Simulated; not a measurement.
Isolated molecules relaxed with PBE0-D4/def2-TZVP; ΔE leaves out vibrations. CCSD(T)/CBS is the MP2 limit (def2-TZVPP, def2-QZVPP) plus CCSD(T) − MP2 in def2-TZVPP, frozen cores. Scalar relativity is left out up to krypton. One conformer a species, not always the lowest.

Consider the ligand exchange at the Si–N bond: `C[SiH2][NH][ZnH]` + `O[SiH2]F` → `C[SiH2]O[SiH2]F` + `[NH2][ZnH]`.

| species | CCSD(T)/CBS(def2) energy (Eh) |
| --- | --- |
| `C[SiH2][NH][ZnH]` | -2164.46335 |
| `O[SiH2]F` | -465.96250 |
| `C[SiH2]O[SiH2]F` | -795.56184 |
| `[NH2][ZnH]` | -1834.88092 |

Question: Work out ΔE.

Answer: ΔE = (-795.56184) + (-1834.88092) − (-2164.46335) − (-465.96250) = -0.01691 Eh = -44.4 kJ/mol.

Question: What do rigid-rotor, harmonic-oscillator terms from PBE0-D4/def2-TZVP frequencies (298.15 K, 1 bar) make of the CCSD(T)/CBS value? (Best estimate.)

Answer: Computed: ΔZPE = -0.2 kJ/mol, ΔH = -43.1 kJ/mol, ΔS = 15 J/(mol·K), ΔG = -47.6 kJ/mol. Modes under 50 cm⁻¹ make the entropy rough.

Largest T1 diagnostic among the species: 0.016.

Leaving LDA and LC-ωPBE aside and taking each functional with its dispersion term where it has one, the values, not all of them listed here, spread over 14.0 kJ/mol, from BHLYP-D4 to revPBE-D4. LDA lies +3.2 kJ/mol from PBE without D4. In def2-TZVPP, CCSD(T) changes the Hartree–Fock value by +13.7 kJ/mol (the triples alone add +2.4 kJ/mol) and MP2 by +14.4 kJ/mol. At CCSD(T), def2-SVP lies +15.1 kJ/mol from the extrapolated value and def2-TZVPP +1.9 kJ/mol.

Wall times of runs on species here (5 to 12 atoms): revPBE-D4/def2-TZVPP single point (4 runs), 0.9 to 3.8 s each; PBE0-D4/def2-TZVPP single point (4 runs), 1.3 to 6 s each; MP2/def2-QZVPP single point (2 runs), 7.5 to 42 s each; CCSD(T)/def2-TZVPP single point (2 runs), 16 s to 6.1 min each. They ran on 2 to 4 threads of Arm Neoverse N1 or Intel Xeon Platinum 8488C (where recorded). Some hosts were shared, and the program was a development build.
